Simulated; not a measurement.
Hs10+, 98 electrons, occupied as [Xe] 4f14 5d9 5f14 6s2 6p5 (not the ground configuration). Calculated with a radial shooting solver on a logarithmic mesh with Libxc functionals: scalar-relativistic Kohn-Sham, PBEsol, spin-polarised, spherical densities, finite nucleus; open shells are filled with parallel spins first (spin-orbit coupling, left out, can overturn this in heavy ions); Fermi nuclear charge, rms radius 5.97 fm (estimated from 0.836 A^(1/3) + 0.57 fm).

Unscreened Slater integrals over Kohn-Sham orbitals (cm^-1). They are taken over the spin-up orbitals.

\begin{tabular}{lr}
integral & value \\ \hline
F0(6p,6p) & 166700 \\
F2(6p,6p) & 92405 \\
F0(6p,5f) & 192550 \\
F2(6p,5f) & 81022 \\
G2(6p,5f) & 39920 \\
G4(6p,5f) & 32107 \\
F0(6p,6s) & 179840 \\
G1(6p,6s) & 109560 \\
F0(5f,5f) & 258330 \\
F2(5f,5f) & 132310 \\
F4(5f,5f) & 88356 \\
F6(5f,5f) & 65699 \\
F0(5f,6s) & 219430 \\
G3(5f,6s) & 59080 \\
F0(6s,6s) & 199090 \\
\end{tabular}

Derived for the open shells (J is the average intra-shell exchange parameter used in DFT+U). 6p: J = F2/5 = 18480 cm^-1.

Timing: the calculation behind this took 0.51 s (wall time) on one thread (processor not recorded).
